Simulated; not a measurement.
B2H6OSi (`BB[SiH2]O`). Charge 0, multiplicity 1.

| atom | x (Å) | y (Å) | z (Å) |
| --- | --- | --- | --- |
| B1 | 0.983 | 0.232 | 0.976 |
| B2 | -0.319 | -0.384 | 1.234 |
| Si3 | -0.344 | 0.253 | -0.836 |
| O4 | -0.153 | -1.150 | -1.676 |
| H5 | 1.983 | 0.820 | 0.778 |
| H6 | 0.025 | 0.831 | 1.696 |
| H7 | -1.367 | -0.833 | 1.532 |
| H8 | 0.471 | 1.352 | -1.420 |
| H9 | -1.766 | 0.653 | -0.959 |
| H10 | 0.487 | -1.773 | -1.327 |

What are the harmonic wavenumbers in cm⁻¹ at PBE0-D4/def2-TZVP (finite differences of forces, unscaled)? (An estimate is asked.)

The program gave: 64, 146, 206, 231, 443, 478, 615, 651, 699, 739, 746, 782, 815, 882, 923, 968, 1353, 1380, 2112, 2211, 2240, 2776, 2818, 3917.

Is this a minimum?

Yes, all 24 modes are real.

Give the ideal-gas thermochemistry at 298.15 K and 1 bar (rigid rotor, harmonic oscillator; point group C1, symmetry number 1).

Zero-point energy 168.6 kJ/mol; H(298) − E = 188.9 kJ/mol; entropy 329.5 J/(mol·K), of which translation 162.2, rotation 104.6, vibration 62.8; G(298) − E = 90.7 kJ/mol. Modes under 100 cm⁻¹ are hindered rotations or soft bends, so the harmonic entropy is rough.

And at 400, 500, 600, 800 and 1000 K?


```csv
T (K),H − E (kJ/mol),S (J/mol/K),G − E (kJ/mol)
400,200.9,363.8,55.3
500,214.4,394.0,17.4
600,229.4,421.2,-23.4
800,262.4,468.6,-112.5
1000,298.5,508.8,-210.3
```

Wall-clock times of runs on this molecule (10 atoms): PBE0-D4/def2-TZVP relaxation, 35 s; PBE0-D4/def2-TZVP vibrational analysis, 1.9 min. They ran on 2 threads of Arm Neoverse V2. The hosts were shared with other jobs. The program was a development build.
